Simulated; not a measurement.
Np50+, 43 electrons, occupied as [Kr] 4d7 (the NIST ground configuration).

All-electron calculation, Dirac Kohn-Sham, relativistic LDA (MacDonald-Vosko exchange, VWN5 correlation), spin-unpolarised, spherical densities, finite nucleus; open shells fill j = l - 1/2 first; Fermi nuclear charge, rms radius 5.7436 fm. Program: a radial shooting solver on a logarithmic mesh with Libxc functionals.

Energy parts (eV):
| part | energy |
|---|---|
| total | -735259.50 |
| kinetic | 910348.45 |
| electron-nucleus | -1791072.66 |
| Hartree | 153631.31 |
| exchange-correlation | -8166.60 |

Orbitals (lengths in bohr, moments of r in powers of bohr; <r^-3> diverges for s and p1/2):
orbital,occ.,eigenvalue (eV),<r^-3>,<1/r>,<r^2>,<r^4>
1s1/2,2,-120284.8,-,124.1,0.0002568,1.889e-07
2s1/2,2,-24599.60,-,31.47,0.003770,0.00002542
2p1/2,2,-23849.41,-,31.43,0.002590,0.00001446
2p3/2,4,-19874.08,36370,23.01,0.003748,0.00002759
3s1/2,2,-8037.954,-,11.57,0.02395,0.0008659
3p1/2,2,-7698.116,-,11.47,0.02143,0.0007283
3p3/2,4,-6758.837,9304,9.251,0.02718,0.001145
3d3/2,4,-6223.829,1658,9.136,0.02027,0.0007117
3d5/2,6,-6032.157,1272,8.691,0.02178,0.0008090
4s1/2,2,-3608.217,-,5.395,0.09753,0.01330
4p1/2,2,-3455.574,-,5.314,0.09514,0.01289
4p3/2,4,-3154.655,3085,4.544,0.1136,0.01820
4d3/2,4,-2917.750,545.7,4.423,0.1058,0.01644
4d5/2,3,-2856.761,412.1,4.268,0.1109,0.01796
5s1/2,0,-2030.047,-,3.027,0.2907,0.1133
5p1/2,0,-1956.617,-,2.977,0.2928,0.1160
5p3/2,0,-1828.909,1342,2.651,0.3351,0.1512

The highest occupied level is 4d5/2 at -2856.8 eV. Summed over all electrons, <r^2> = 2.035 bohr^2, which gives a Langevin (diamagnetic) susceptibility term of -1.61 x 10^-6 cm^3/mol. The density falls to 0.001 e/bohr^3 at r = 0.87 bohr. For comparison, the ionisation energy in NIST's Atomic Spectra Database is 2894 eV (theoretical). In exact Kohn-Sham theory the highest level is minus the ionisation energy; the functional's error, spin-orbit coupling or QED terms that a run lacks, the filling of open shells and the uncertainty of a tabulated value can all part the two.

Beside tabulated values, note that spin-unpolarised runs miss the spin-polarisation part of the exchange energy of open shells.

The calculation behind this took 0.09 s (wall time) on one thread (processor not recorded).
